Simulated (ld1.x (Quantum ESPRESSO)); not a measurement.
## revPBE ultrasoft dataset for Ce (Z = 58), scalar-relativistic all-electron reference.

Input for ld1.x (Quantum ESPRESSO) 7.5:

```
&input
   title='Ce', zed=58., rel=1, dft='REVPBE', iswitch=3,
   config='[Xe] 4f1 5d1 6s1 6p1',
   nld=4, rlderiv=4.85, eminld=-2.0, emaxld=5.0, deld=0.02
 /
 &inputp
   pseudotype=3, tm=.true., lloc=-1, rcloc=4.25,
   nlcc=.false.,
   file_pseudopw='Ce.UPF', file_wfcaegen='ae.wfc', file_wfcncgen='nc.wfc', file_beta='beta', file_chi='chi', file_wfcusgen='us.wfc'
 /
8
6S  1  0   1.00   0.00  2.95  3.45  0.0
6S  1  0   0.00   0.60  2.95  3.45  0.0
6P  2  1   1.00   0.00  4.20  4.45  0.0
6P  2  1   0.00   0.15  4.20  4.45  0.0
5D  3  2   1.00   0.00  2.85  3.10  0.0
5D  3  2   0.00   0.70  2.85  3.10  0.0
4F  4  3   1.00   0.00  1.30  1.45  0.0
4F  4  3   0.00   0.80  1.30  1.45  0.0
 &test
   configts(1)='4f1 5d1 6s1 6p1'
 /
```

Command:

```bash
ld1.x < Ce.in > Ce.out
```

Resulting log (shortened: banner, matrices, multipoles, cross overlaps and the repeated all-electron block are left out):

```
[... start of the log left out ...]
       Zero norm: self consistency problem; state:  4 (l=  1, j=0.0)
       Zero norm: self consistency problem; state:  1 (l=  3, j=0.0)
       Zero norm: self consistency problem; state:  2 (l=  2, j=0.0)
       Zero norm: self consistency problem; state:  3 (l=  0, j=0.0)
       Zero norm: self consistency problem; state:  4 (l=  1, j=0.0)
       Zero norm: self consistency problem; state:  1 (l=  3, j=0.0)
       Zero norm: self consistency problem; state:  2 (l=  2, j=0.0)
       Zero norm: self consistency problem; state:  3 (l=  0, j=0.0)
       Zero norm: self consistency problem; state:  4 (l=  1, j=0.0)
       Zero norm: self consistency problem; state:  1 (l=  3, j=0.0)
       Zero norm: self consistency problem; state:  2 (l=  2, j=0.0)
       Zero norm: self consistency problem; state:  3 (l=  0, j=0.0)
       Zero norm: self consistency problem; state:  4 (l=  1, j=0.0)
       Zero norm: self consistency problem; state:  1 (l=  3, j=0.0)
       Zero norm: self consistency problem; state:  2 (l=  2, j=0.0)
       Zero norm: self consistency problem; state:  3 (l=  0, j=0.0)
       Zero norm: self consistency problem; state:  4 (l=  1, j=0.0)
       Zero norm: self consistency problem; state:  1 (l=  3, j=0.0)
       Zero norm: self consistency problem; state:  2 (l=  2, j=0.0)
       Zero norm: self consistency problem; state:  3 (l=  0, j=0.0)
       Zero norm: self consistency problem; state:  4 (l=  1, j=0.0)
       Zero norm: self consistency problem; state:  1 (l=  3, j=0.0)
       Zero norm: self consistency problem; state:  2 (l=  2, j=0.0)
       Zero norm: self consistency problem; state:  3 (l=  0, j=0.0)
       Zero norm: self consistency problem; state:  4 (l=  1, j=0.0)
       Zero norm: self consistency problem; state:  1 (l=  3, j=0.0)
       Zero norm: self consistency problem; state:  2 (l=  2, j=0.0)
       Zero norm: self consistency problem; state:  3 (l=  0, j=0.0)
       Zero norm: self consistency problem; state:  4 (l=  1, j=0.0)

 %%%%%%%%%%%%%%%%%%%%%%%%%%%%%%%%%%%%%%%%%%%%%%%%%%%%%%%%%%%%%%%%%%%%%%%%%%%%%%
     Error in routine run_pseudo (1):
     Errors in PS-KS equation
 %%%%%%%%%%%%%%%%%%%%%%%%%%%%%%%%%%%%%%%%%%%%%%%%%%%%%%%%%%%%%%%%%%%%%%%%%%%%%%

     stopping ...
```

The run stopped because the pseudo-atom solver did not find the valence states with the expected number of nodes, which is the usual sign of a ghost state.

The run took about 2.1 s on one core of a shared server CPU.
